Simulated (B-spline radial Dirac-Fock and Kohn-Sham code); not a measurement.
# Atomic SCF run for Bk

ΔSCF core binding energies without Breit or QED terms, calculated with an atomic code on a B-spline grid. Keys: rel is the Hamiltonian (dirac, or spin-free x2c and nr, where L3 and M5 stand for the whole 2p and 3d shells), method is hf or an exchange,correlation pair (spin-unpolarised, also for the hole states), nuc the nuclear model, radius_factor scales its radius, rmax is the box in bohr, h the logarithmic mesh step, order the B-spline order, points the quadrature points per cell, c_factor scales the speed of light, and damp, ndamp, maxit and tol steer the iteration. The run stops when the commutator error falls below 10·tol·max(1, Z/10), or the numerical noise floor, and the energy has settled to about 1e-8 Ha; the virial ratio is −V/T.

Input (task.json):

```json
{"items": [{"Z": 97, "q": 0, "cfg": [[1, 0, 2], [2, 0, 2], [2, 1, 6], [3, 0, 2], [3, 1, 6], [3, 2, 10], [4, 0, 2], [4, 1, 6], [4, 2, 10], [4, 3, 14], [5, 0, 2], [5, 1, 6], [5, 2, 10], [5, 3, 9], [6, 0, 2], [6, 1, 6], [7, 0, 2]], "A": 247, "rrms": 5.8153, "do": "settings", "holes": ["K", "L3", "M5"],
  "settings": [{"rel": "dirac", "method": "hf", "nuc": "fermi", "radius_factor": 1.0, "rmax": 45.0, "h": 0.3, "order": 8, "points": 10, "c_factor": 0.1928, "maxit": 84, "damp": 0.5, "ndamp": 3, "tol": 1e-08}]}]}
```

Command: `python xray2_run.py task.json out`

Ground-state iterations:

```
iter   energy (Ha)        error
   1   -26791.20780209  7.49e+01
   2   -40012.69943308  2.97e+01
   3   -41181.72200469  9.33e+00
   4   -41259.73369739  4.69e+00
   5   -41263.30594870  5.84e-01
   6   -41270.71495730  5.00e-01
   7   -41275.51298848  1.77e-01
   8   -41275.89056453  3.91e-02
   9   -41275.93545535  1.09e-02
  10   -41275.94370405  6.28e-03
  11   -41275.94517496  1.45e-03
  12   -41275.94540540  3.10e-04
  13   -41275.94542352  7.02e-05
  14   -41275.94542444  1.41e-05
  15   -41275.94542449  2.76e-06
  16   -41275.94542449  4.37e-07
```

The ground state converged in 16 iterations, with total energy -41275.94542 Ha, virial ratio 1.13104 and highest orbital energy -2.60 eV. ΔSCF binding energies: K (1s) 13442.6 eV, L3 (2p3/2) 18843.1 eV, M5 (3d5/2) 4872.3 eV.

Question: One setting is unsound. Which, and why?

Answer: c_factor makes c so small that Zα exceeds 1, so any numbers that come out have no meaning. With the default settings (Dirac Hartree-Fock): The ground state converged in 13 iterations, with total energy -32183.53458 Ha, virial ratio 1.79364 and highest orbital energy -5.34 eV. ΔSCF binding energies: K (1s) 132441.7 eV, L3 (2p3/2) 19508.1 eV, M5 (3d5/2) 4140.3 eV.
